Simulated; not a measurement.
Reactions of C₂H₇BSe (`B[Se]CC`).

Gas-phase electronic energies from the program, PBE0-D4/def2-TZVP geometries. CBS: MP2 limit from def2 TZ/QZ plus the TZ coupled-cluster correction, frozen cores. This one scheme is used for every species. DFT in def2-TZVPP. B3LYP here is the variant with VWN-RPA as its local correlation; programs differ in this. def2 core potentials past Kr. For Hf, Se outer-core shells are correlated without core-valence functions, which leaves a few kJ/mol of doubt a bond. Scalar relativity is left out up to krypton. One conformer a species, not always the lowest. Close contacts that the SMILES don't draw, and that count in the energies: H···Hf 2.67 Å in `CC[Se][Hf]([Cl])([Cl])[Cl]`.

```json
{"reaction": "`B[Se]CC` + H–F → `B[Se]CF` + CH₄", "PBE0-D4 (kcal/mol)": "10.9", "B3LYP-D4 (kcal/mol)": "8.8", "CCSD(T)/CBS(def2) (kcal/mol)": "13.4"}
{"reaction": "`B[Se]CC` + `C[Se][SiH3]` → `B[Se]C` + `CC[Se][SiH3]`", "PBE0-D4 (kcal/mol)": "0.1", "B3LYP-D4 (kcal/mol)": "0.2", "CCSD(T)/CBS(def2) (kcal/mol)": "0.1"}
{"reaction": "`B[Se]CC` + `N=CS` → `CC[Se]C=N` + `BS`", "PBE0-D4 (kcal/mol)": "-1.3", "B3LYP-D4 (kcal/mol)": "-1.9", "CCSD(T)/CBS(def2) (kcal/mol)": "-1.1"}
{"reaction": "`B[Se]CC` + CH₄ → `B[Se]C` + ethane", "PBE0-D4 (kcal/mol)": "2.5", "B3LYP-D4 (kcal/mol)": "2.7", "CCSD(T)/CBS(def2) (kcal/mol)": "3.0"}
{"reaction": "`B[Se]CC` + `C[SiH](O)F` → `CCO[SiH](C)F` + `B[SeH]`", "PBE0-D4 (kcal/mol)": "10.6", "B3LYP-D4 (kcal/mol)": "9.3", "CCSD(T)/CBS(def2) (kcal/mol)": "11.5"}
{"reaction": "`B[Se]CC` + `COCC=O` → `B[Se]C=O` + `CCCOC`", "PBE0-D4 (kcal/mol)": "-4.6", "B3LYP-D4 (kcal/mol)": "-4.8", "CCSD(T)/CBS(def2) (kcal/mol)": "-3.5"}
{"reaction": "`B[Se]CC` + `[NH2][Hf]([Cl])([Cl])[Cl]` → `CC[Se][Hf]([Cl])([Cl])[Cl]` + `BN`", "PBE0-D4 (kcal/mol)": "-18.2", "B3LYP-D4 (kcal/mol)": "-18.2", "CCSD(T)/CBS(def2) (kcal/mol)": "-18.0"}
```

Largest T1 diagnostic: 0.016, for `B[Se]C=O`.

Wall times of runs on species here (2 to 15 atoms): PBE0-D4/def2-TZVPP single point (20 runs), 0.15 to 7 s each on 2 to 4 threads, plus one NVIDIA H100 GPU for 2 of the runs; PBE0-D4/def2-TZVP vibrational analysis (16 runs), 1.2 s to 4 min each on 2 to 4 threads, plus one NVIDIA H100 GPU for one of the runs. They ran on various AMD EPYC and Arm Neoverse processors (where recorded). Some hosts and some GPUs were shared with other jobs. The program was a development build.
